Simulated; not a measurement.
Question: Ionisation of the seaborgium ion Sg2+, [Rn] 5f14 6d3 7s1, to [Rn] 5f14 6d3 as the strength of local exchange is varied. Calculated with a radial shooting solver on a logarithmic mesh with Libxc functionals: Dirac Kohn-Sham, Slater X-alpha exchange (alpha = 2/3 is LDA exchange), no correlation, spin-unpolarised, spherical densities, finite nucleus; open shells are shared between the two j in proportion to 2j + 1; Fermi nuclear charge, rms radius 5.97 fm (estimated from 0.836 A^(1/3) + 0.57 fm).

| alpha | E(Sg2+) (hartree) | exchange (hartree) | IE (eV) | -e of the level emptied (eV) | <r> of it (bohr) |
|---|---|---|---|---|---|
| 0.583 | -40638.7397 | -521.0567 | 24.120 | 20.137 (7s1/2) | 2.722 |
| 0.592 | -40646.7843 | -529.2098 | 24.205 | 20.219 (7s1/2) | 2.718 |
| 0.667 | -40713.8872 | -597.2816 | 24.916 | 20.912 (7s1/2) | 2.684 |
| 0.688 | -40732.6967 | -616.3830 | 25.117 | 21.108 (7s1/2) | 2.675 |
| 0.88 | -40905.0886 | -791.8615 | 26.990 | 22.946 (7s1/2) | 2.593 |
| 0.989 | -41003.2932 | -892.1532 | 28.082 | 24.023 (7s1/2) | 2.548 |
| ? | -40949.2055 | -836.8867 | 27.479 | 23.427 (7s1/2) | 2.572 |

Which alpha was used in the last row?

Answer: alpha = 0.929. NIST Atomic Spectra Database: 25.8 +/- 0.5 eV (semi-empirical). The Delta-SCF value meets it near alpha = 0.76. Spin polarisation and multiplet splitting are left out, so open shells lie too high by an amount that depends on their filling. Sharing an open shell by 2j + 1 raises it above the true ground level by a part of the spin-orbit splitting, which enters the differences from NIST.

Beside tabulated values, note that spin-unpolarised runs miss the spin-polarisation part of the exchange energy of open shells.

Run times: 14 timed runs behind this needed 0.26 to 0.58 s of wall time each (median 0.27 s), on one thread (processor not recorded).
